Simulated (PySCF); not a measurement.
An unknown gives this computed stick spectrum. Method: PySCF, TDDFT CAM-B3LYP/def2-SVPD, vertical, gas phase, core orbitals frozen in the response. Geometries: GFN2-xTB, one conformer each.

| state | E (eV) | λ (nm) | f |
| --- | --- | --- | --- |
| S1 | 6.53 | 189.7 | 0.0074 |
| S2 | 7.43 | 166.8 | 0.147 |
| S3 | 7.73 | 160.3 | 0.055 |
| S4 | 8.34 | 148.7 | 0.0098 |
| S5 | 8.46 | 146.6 | 0.0067 |
| S6 | 8.55 | 145.0 | 0.035 |
| S7 | 8.97 | 138.2 | 0.030 |
| S8 | 9.01 | 137.7 | 0.0078 |

Triplets computed (Tamm–Dancoff): 4.48, 6.40, 7.23 eV.

Question: Which candidate is it? All have the formula C5H5F3O.
A. `C=CC(OCF)=C(F)F`
B. `FC[C@@H]1O[C@@H](F)C=C1F`
C. `FCO[C@H]1C=CC1(F)F`
D. `C=C(O/C=C/F)C(F)F`

Answer: C. Its S1 lies at 6.53 eV; the nearest of the others has S1 at 5.89 eV. S1 is HOMO→LUMO (90%). Löwdin shares by element: HOMO carbon 36% or more, oxygen 31% (atoms not listed hold the other 33%); LUMO carbon 69% or more, hydrogen 12% or more (atoms not listed hold the other 19%). At the same level the other candidates give, for their lowest levels:
- `C=CC(OCF)=C(F)F`: 5.86 eV (f 0.510); 6.29 eV (f 0.004); 6.96 eV (f 0.004); 7.29 eV (f 0.025); 7.30 eV (f 0.123); T1 3.29 eV; HOMO -8.12, LUMO 0.15 eV
- `C=C(O/C=C/F)C(F)F`: 5.89 eV (f 0.350); 6.85 eV (f 0.057); 6.87 eV (f 0.009); 6.96 eV (f 0.027); 7.27 eV (f 0.002); T1 3.84 eV; HOMO -8.39, LUMO 0.27 eV
- `FC[C@@H]1O[C@@H](F)C=C1F`: 7.32 eV (f 0.304); 7.58 eV (f 0.008); 7.75 eV (f 0.014); 8.04 eV (f 0.014); 8.18 eV (f 0.006); T1 4.50 eV; HOMO -9.59, LUMO 0.60 eV

Conformer computed: `[F:1][CH2:2][O:3][C@H:4]1[CH:5]=[CH:6][C:7]1([F:8])[F:9]`: F1–C2–O3–C4 -69°, C2–O3–C4–C5 -177°.

Timing: 4 timed runs behind this (TDDFT CAM-B3LYP/def2-SVPD; inputs of 14 atoms) took 72 s to 1.9 min of wall time each, on one thread of Arm Neoverse N1 or Arm Neoverse V1 (where recorded). Some hosts were shared, so the times are rough.
